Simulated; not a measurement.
**Nudged elastic band run: AlClH6OSn**

input.yaml

```yaml
crystal:
  periodic: [false, false, false]
  atoms:
    - { symbol: Sn, position_ang: [0.544706, 0.365056, -0.10828] }
    - { symbol: Cl, position_ang: [0.344392, -0.54675, 2.109405] }
    - { symbol: H, position_ang: [2.196256, 0.842138, -0.175573] }
    - { symbol: H, position_ang: [-0.497947, 1.714877, -0.196383] }
    - { symbol: H, position_ang: [0.21828, -0.901363, -1.206634] }
    - { symbol: O, position_ang: [-2.431127, -0.699693, 0.550064] }
    - { symbol: Al, position_ang: [-4.077111, -1.108136, 0.320654] }
    - { symbol: H, position_ang: [-4.892561, -1.821586, 1.476639] }
    - { symbol: H, position_ang: [-4.680542, -0.721087, -1.084659] }
    - { symbol: H, position_ang: [-1.905447, -0.861655, 1.347965] }
basis:
  gaussian: { orbitals: def2-SVP }
hamiltonian:
  xc: b3lyp
neb:
  order_check: false
  images: 7
  f_tol: 0.03
  max_iterations: 53
  final_atoms:
    - { symbol: Sn, position_ang: [-0.20237443, 0.11428753, -0.56890937] }
    - { symbol: Cl, position_ang: [-0.77929388, 0.22255338, 3.19407062] }
    - { symbol: H, position_ang: [1.06522238, -0.90390623, -0.03696532] }
    - { symbol: H, position_ang: [0.01009123, 1.76694116, -0.18447104] }
    - { symbol: H, position_ang: [-0.59882209, -0.13314044, -2.22284102] }
    - { symbol: O, position_ang: [-1.84345029, -0.47057811, 0.46075887] }
    - { symbol: Al, position_ang: [-3.37619419, -1.19860984, 0.18634194] }
    - { symbol: H, position_ang: [-3.75042598, -1.63741768, -1.28836358] }
    - { symbol: H, position_ang: [-4.32098101, -1.38245017, 1.43607546] }
    - { symbol: H, position_ang: [-1.38487274, -0.11587859, 2.05750145] }
  initial_path:
    images:
      - { positions_ang: [[0.544706, 0.365056, -0.10828], [0.344392, -0.54675, 2.109405], [2.196256, 0.842138, -0.175573], [-0.497947, 1.714877, -0.196383], [0.21828, -0.901363, -1.206634], [-2.431127, -0.699693, 0.550064], [-4.077111, -1.108136, 0.320654], [-4.892561, -1.821586, 1.476639], [-4.680542, -0.721087, -1.084659], [-1.905447, -0.861655, 1.347965]] }
      - { positions_ang: [[0.4051251, 0.28614837, -0.08193397], [0.27808779, -0.47922769, 2.26610425], [2.04887639, 0.66545856, -0.28952292], [-0.58888831, 1.66588115, -0.24304922], [-0.04691961, -1.00118592, -1.08481598], [-2.35661977, -0.53919305, 0.60609589], [-3.92372733, -1.06726345, 0.23856816], [-4.46944308, -1.95231258, 0.94649064], [-4.73372382, -0.62139086, -0.8276857], [-1.79386835, -0.69511354, 1.50294685]] }
      - { positions_ang: [[0.2655442, 0.20724074, -0.05558794], [0.21178358, -0.41170538, 2.42280351], [1.90149677, 0.48877912, -0.40347285], [-0.67982962, 1.61688531, -0.28971545], [-0.31211922, -1.10100884, -0.96299795], [-2.28211255, -0.37869309, 0.66212777], [-3.77034367, -1.02639089, 0.15648233], [-4.04632516, -2.08303917, 0.41634227], [-4.78690564, -0.52169472, -0.5707124], [-1.68228971, -0.52857207, 1.6579287]] }
      - { positions_ang: [[0.1259633, 0.12833312, -0.02924191], [0.14547937, -0.34418308, 2.57950276], [1.75411716, 0.31209967, -0.51742277], [-0.77077093, 1.56788946, -0.33638167], [-0.57731883, -1.20083176, -0.84117993], [-2.20760532, -0.21819314, 0.71815966], [-3.61696, -0.98551834, 0.07439649], [-3.62320724, -2.21376575, -0.11380609], [-4.84008746, -0.42199858, -0.3137391], [-1.57071106, -0.36203061, 1.81291055]] }
      - { positions_ang: [[-0.0136176, 0.04942549, -0.00289588], [0.07917516, -0.27666077, 2.73620202], [1.60673755, 0.13542023, -0.63137269], [-0.86171223, 1.51889362, -0.38304789], [-0.84251843, -1.30065469, -0.71936191], [-2.1330981, -0.05769318, 0.77419155], [-3.46357633, -0.94464579, -0.00768934], [-3.20008932, -2.34449234, -0.64395445], [-4.89326929, -0.32230244, -0.0567658], [-1.45913241, -0.19548914, 1.9678924]] }
      - { positions_ang: [[-0.06080681, 0.065641, -0.14439925], [-0.1354421, -0.15185723, 2.85066917], [1.47135875, -0.12441138, -0.48277085], [-0.64376137, 1.5809055, -0.33340368], [-0.78159435, -1.00877612, -1.09523169], [-2.06068614, -0.16091441, 0.69583338], [-3.4417308, -1.0081368, 0.04081848], [-3.33767348, -2.16772367, -0.80505673], [-4.75019722, -0.58733937, 0.31644451], [-1.44056749, -0.1755865, 1.99029466]] }
      - { positions_ang: [[-0.10799601, 0.08185651, -0.28590262], [-0.35005936, -0.0270537, 2.96513632], [1.33597996, -0.384243, -0.33416901], [-0.4258105, 1.64291739, -0.28375946], [-0.72067026, -0.71689756, -1.47110147], [-1.98827419, -0.26413565, 0.61747521], [-3.41988526, -1.07162781, 0.0893263], [-3.47525765, -1.99095501, -0.96615902], [-4.60712515, -0.8523763, 0.68965483], [-1.42200258, -0.15568387, 2.01269692]] }
      - { positions_ang: [[-0.15518522, 0.09807202, -0.42740599], [-0.56467662, 0.09774984, 3.07960347], [1.20060117, -0.64407461, -0.18556717], [-0.20785964, 1.70492927, -0.23411525], [-0.65974617, -0.425019, -1.84697124], [-1.91586224, -0.36735688, 0.53911704], [-3.39803972, -1.13511883, 0.13783412], [-3.61284181, -1.81418635, -1.1272613], [-4.46405308, -1.11741324, 1.06286514], [-1.40343766, -0.13578123, 2.03509918]] }
      - { positions_ang: [[-0.20237443, 0.11428753, -0.56890937], [-0.77929388, 0.22255338, 3.19407062], [1.06522238, -0.90390623, -0.03696532], [0.01009123, 1.76694116, -0.18447104], [-0.59882209, -0.13314044, -2.22284102], [-1.84345029, -0.47057811, 0.46075887], [-3.37619419, -1.19860984, 0.18634194], [-3.75042598, -1.63741768, -1.28836358], [-4.32098101, -1.38245017, 1.43607546], [-1.38487274, -0.11587859, 2.05750145]] }
```

Run as:

```bash
$ dft run input.yaml --threads 2 --pin off --max-ram 3072MiB --backend cpu --events-out ev --progress --plain --runs-dir out
```

Output, in part (warnings, iteration lines, the closing report on the highest movable image, with atoms numbered from 0):

```
NEB end point (image 0): max|allowed force component| = 2.243e-2 eV/Å (the criterion of neb.relax_end_points is 1.000e-2)
NEB end point (image 8): max|allowed force component| = 9.764e-3 eV/Å (the criterion of neb.relax_end_points is 1.000e-2)
NEB iter   1: max|band force component| = 1.634e1 eV/Å  barrier→ = 4.5170 eV  barrier← = 3.9302 eV  Δτ_max = 0.2000 Å  (218 SCF iters)
NEB iter   2: max|band force component| = 6.911e0 eV/Å  barrier→ = 1.6021 eV  barrier← = 1.0153 eV  Δτ_max = 0.2000 Å  (191 SCF iters)
NEB iter   3: max|band force component| = 7.365e0 eV/Å  barrier→ = 1.2308 eV  barrier← = 0.6440 eV  Δτ_max = 0.1026 Å  (191 SCF iters)
NEB iter   4: max|band force component| = 1.617e0 eV/Å  barrier→ = 1.1187 eV  barrier← = 0.5318 eV  Δτ_max = 0.2000 Å  (181 SCF iters)
NEB iter   5: max|band force component| = 4.400e0 eV/Å  barrier→ = 1.1041 eV  barrier← = 0.5173 eV  Δτ_max = 0.1050 Å  (185 SCF iters)
NEB iter   6: max|band force component| = 9.145e-1 eV/Å  barrier→ = 0.8875 eV  barrier← = 0.3007 eV  Δτ_max = 0.1960 Å  (182 SCF iters)
NEB iter   7: max|band force component| = 1.378e0 eV/Å  barrier→ = 0.9200 eV  barrier← = 0.3332 eV  Δτ_max = 0.0974 Å  (184 SCF iters)
NEB iter   8: max|band force component| = 4.680e-1 eV/Å  barrier→ = 0.8763 eV  barrier← = 0.2895 eV  CI = image 6  Δτ_max = 0.1949 Å  (176 SCF iters)
NEB iter   9: max|band force component| = 1.294e0 eV/Å  barrier→ = 0.9149 eV  barrier← = 0.3280 eV  CI = image 6  Δτ_max = 0.0980 Å  (183 SCF iters)
NEB iter  10: max|band force component| = 5.432e-1 eV/Å  barrier→ = 0.9016 eV  barrier← = 0.3148 eV  CI = image 6  Δτ_max = 0.1963 Å  (176 SCF iters)
NEB iter  11: max|band force component| = 5.333e-1 eV/Å  barrier→ = 0.8620 eV  barrier← = 0.2752 eV  CI = image 6  Δτ_max = 0.1993 Å  (178 SCF iters)
NEB iter  12: max|band force component| = 7.822e-1 eV/Å  barrier→ = 0.8525 eV  barrier← = 0.2656 eV  CI = image 6  Δτ_max = 0.0995 Å  (179 SCF iters)
NEB iter  13: max|band force component| = 5.041e-1 eV/Å  barrier→ = 0.8386 eV  barrier← = 0.2517 eV  CI = image 6  Δτ_max = 0.0985 Å  (177 SCF iters)
NEB iter  14: max|band force component| = 2.718e-1 eV/Å  barrier→ = 0.8186 eV  barrier← = 0.2318 eV  CI = image 6  Δτ_max = 0.0981 Å  (174 SCF iters)
NEB iter  15: max|band force component| = 3.540e-1 eV/Å  barrier→ = 0.8074 eV  barrier← = 0.2206 eV  CI = image 6  Δτ_max = 0.0493 Å  (178 SCF iters)
NEB iter  16: max|band force component| = 1.369e-1 eV/Å  barrier→ = 0.8025 eV  barrier← = 0.2157 eV  CI = image 6  Δτ_max = 0.0979 Å  (182 SCF iters)
NEB iter  17: max|band force component| = 2.415e-1 eV/Å  barrier→ = 0.7990 eV  barrier← = 0.2122 eV  CI = image 6  Δτ_max = 0.0979 Å  (178 SCF iters)
NEB iter  18: max|band force component| = 3.478e-1 eV/Å  barrier→ = 0.7964 eV  barrier← = 0.2095 eV  CI = image 6  Δτ_max = 0.0979 Å  (180 SCF iters)
NEB iter  19: max|band force component| = 3.768e-1 eV/Å  barrier→ = 0.7952 eV  barrier← = 0.2084 eV  CI = image 6  Δτ_max = 0.0978 Å  (179 SCF iters)
NEB iter  20: max|band force component| = 4.304e-1 eV/Å  barrier→ = 0.7945 eV  barrier← = 0.2077 eV  CI = image 6  Δτ_max = 0.0977 Å  (177 SCF iters)
NEB iter  21: max|band force component| = 2.939e-1 eV/Å  barrier→ = 0.7916 eV  barrier← = 0.2047 eV  CI = image 6  Δτ_max = 0.0980 Å  (177 SCF iters)
NEB iter  22: max|band force component| = 2.165e-1 eV/Å  barrier→ = 0.7911 eV  barrier← = 0.2043 eV  CI = image 6  Δτ_max = 0.0983 Å  (177 SCF iters)
NEB iter  23: max|band force component| = 1.911e-1 eV/Å  barrier→ = 0.7908 eV  barrier← = 0.2039 eV  CI = image 6  Δτ_max = 0.0986 Å  (169 SCF iters)
NEB iter  24: max|band force component| = 2.486e-1 eV/Å  barrier→ = 0.7904 eV  barrier← = 0.2036 eV  CI = image 6  Δτ_max = 0.0496 Å  (170 SCF iters)
NEB iter  25: max|band force component| = 3.073e-1 eV/Å  barrier→ = 0.7900 eV  barrier← = 0.2032 eV  CI = image 6  Δτ_max = 0.0246 Å  (166 SCF iters)
NEB iter  26: max|band force component| = 2.761e-1 eV/Å  barrier→ = 0.7897 eV  barrier← = 0.2029 eV  CI = image 6  Δτ_max = 0.0245 Å  (171 SCF iters)
NEB iter  27: max|band force component| = 1.796e-1 eV/Å  barrier→ = 0.7894 eV  barrier← = 0.2026 eV  CI = image 6  Δτ_max = 0.0494 Å  (157 SCF iters)
NEB iter  28: max|band force component| = 1.369e-1 eV/Å  barrier→ = 0.7892 eV  barrier← = 0.2024 eV  CI = image 6  Δτ_max = 0.0489 Å  (175 SCF iters)
NEB iter  29: max|band force component| = 2.457e-1 eV/Å  barrier→ = 0.7890 eV  barrier← = 0.2022 eV  CI = image 6  Δτ_max = 0.0243 Å  (175 SCF iters)
NEB iter  30: max|band force component| = 1.814e-1 eV/Å  barrier→ = 0.7890 eV  barrier← = 0.2021 eV  CI = image 6  Δτ_max = 0.0243 Å  (154 SCF iters)
NEB iter  31: max|band force component| = 1.246e-1 eV/Å  barrier→ = 0.7889 eV  barrier← = 0.2021 eV  CI = image 6  Δτ_max = 0.0243 Å  (152 SCF iters)
NEB iter  32: max|band force component| = 5.306e-2 eV/Å  barrier→ = 0.7889 eV  barrier← = 0.2021 eV  CI = image 6  Δτ_max = 0.0486 Å  (165 SCF iters)
NEB iter  33: max|band force component| = 1.132e-1 eV/Å  barrier→ = 0.7889 eV  barrier← = 0.2021 eV  CI = image 6  Δτ_max = 0.0242 Å  (159 SCF iters)
NEB iter  34: max|band force component| = 5.978e-2 eV/Å  barrier→ = 0.7889 eV  barrier← = 0.2020 eV  CI = image 6  Δτ_max = 0.0242 Å  (165 SCF iters)
NEB iter  35: max|band force component| = 7.388e-2 eV/Å  barrier→ = 0.7889 eV  barrier← = 0.2020 eV  CI = image 6  Δτ_max = 0.0121 Å  (167 SCF iters)
NEB iter  36: max|band force component| = 3.352e-2 eV/Å  barrier→ = 0.7888 eV  barrier← = 0.2020 eV  CI = image 6  Δτ_max = 0.0121 Å  (148 SCF iters)
NEB iter  37: max|band force component| = 3.039e-2 eV/Å  barrier→ = 0.7888 eV  barrier← = 0.2020 eV  CI = image 6  Δτ_max = 0.0121 Å  (153 SCF iters)
NEB iter  38: max|band force component| = 4.361e-2 eV/Å  barrier→ = 0.7888 eV  barrier← = 0.2020 eV  CI = image 6  Δτ_max = 0.0061 Å  (142 SCF iters)
NEB iter  39: max|band force component| = 4.118e-2 eV/Å  barrier→ = 0.7888 eV  barrier← = 0.2020 eV  CI = image 6  Δτ_max = 0.0061 Å  (131 SCF iters)
NEB iter  40: max|band force component| = 3.312e-2 eV/Å  barrier→ = 0.7888 eV  barrier← = 0.2020 eV  CI = image 6  Δτ_max = 0.0061 Å  (130 SCF iters)
NEB iter  41: max|band force component| = 1.671e-2 eV/Å  barrier→ = 0.7888 eV  barrier← = 0.2020 eV  CI = image 6  Δτ_max = 0.0000 Å  (304 SCF iters)
Total energy: -27091.97914640 eV, -995.6118700272 hartree
Atom 0 at    -0.098961     0.093593    -0.301267 Å, force    -0.000417    -0.000014     0.000278 eV/Å
Atom 1 at    -0.567240     0.538155     2.686965 Å, force    -0.000077     0.000288    -0.000007 eV/Å
Atom 2 at     1.161383    -0.889033     0.288475 Å, force    -0.000033    -0.000017     0.000121 eV/Å
Atom 3 at     0.039454     1.791319    -0.284611 Å, force    -0.000002    -0.000058    -0.000105 eV/Å
Atom 4 at    -0.556833    -0.436649    -1.885331 Å, force     0.000101    -0.000089     0.000042 eV/Å
Atom 5 at    -1.932692    -0.483437     0.589398 Å, force     0.000619     0.000084    -0.000418 eV/Å
Atom 6 at    -3.466515    -1.216316     0.201522 Å, force     0.000181    -0.000214     0.000263 eV/Å
Atom 7 at    -3.691978    -1.645330    -1.297492 Å, force    -0.000269     0.000449    -0.000128 eV/Å
Atom 8 at    -4.480350    -1.378567     1.393183 Å, force     0.000067    -0.000098     0.000086 eV/Å
Atom 9 at    -1.587369    -0.111934     1.642357 Å, force    -0.000171    -0.000331    -0.000131 eV/Å
Dipole moment:    -0.229416    -0.280186    -0.854704 e Å
```

The run converged. The profile has 2 maxima (images 2, 6) with wells between them (image 4): this band takes more than one step, which may be the mechanism or a detour left from its start path. A vibrational analysis at the climbing image gives one clearly imaginary mode, 285i cm⁻¹: a first-order saddle point. The orbitals stay closed-shell, which can raise the energy where a bond breaks towards radicals; this wasn't checked here.

Final band (atoms are numbered from 1 in the order of the input):

```json
{"image": "0", "path coordinate (Å)": "0.00", "energy (kcal/mol)": "0.0", "Sn1–Cl2 (Å)": "2.41", "O6–H10 (Å)": "0.97", "Sn1–O6 (Å)": "3.23"}
{"image": "1", "path coordinate (Å)": "1.63", "energy (kcal/mol)": "0.5", "Sn1–Cl2 (Å)": "2.40", "O6–H10 (Å)": "0.97", "Sn1–O6 (Å)": "3.38"}
{"image": "2", "path coordinate (Å)": "3.27", "energy (kcal/mol)": "1.9", "Sn1–Cl2 (Å)": "2.40", "O6–H10 (Å)": "0.97", "Sn1–O6 (Å)": "3.72"}
{"image": "3", "path coordinate (Å)": "4.90", "energy (kcal/mol)": "1.4", "Sn1–Cl2 (Å)": "2.40", "O6–H10 (Å)": "0.97", "Sn1–O6 (Å)": "3.18"}
{"image": "4", "path coordinate (Å)": "6.54", "energy (kcal/mol)": "0.2", "Sn1–Cl2 (Å)": "2.41", "O6–H10 (Å)": "0.97", "Sn1–O6 (Å)": "3.19"}
{"image": "5", "path coordinate (Å)": "8.17", "energy (kcal/mol)": "6.5", "Sn1–Cl2 (Å)": "2.46", "O6–H10 (Å)": "0.97", "Sn1–O6 (Å)": "2.74"}
{"image": "6", "path coordinate (Å)": "9.81", "energy (kcal/mol)": "18.2", "Sn1–Cl2 (Å)": "3.06", "O6–H10 (Å)": "1.17", "Sn1–O6 (Å)": "2.12"}
{"image": "7", "path coordinate (Å)": "10.30", "energy (kcal/mol)": "14.5", "Sn1–Cl2 (Å)": "3.41", "O6–H10 (Å)": "1.55", "Sn1–O6 (Å)": "2.04"}
{"image": "8", "path coordinate (Å)": "10.79", "energy (kcal/mol)": "13.5", "Sn1–Cl2 (Å)": "3.81", "O6–H10 (Å)": "1.70", "Sn1–O6 (Å)": "2.02"}
```

Time of the run: 15 min on 2 threads of Arm Neoverse V1 (shared host), peak memory 0.26 GiB.
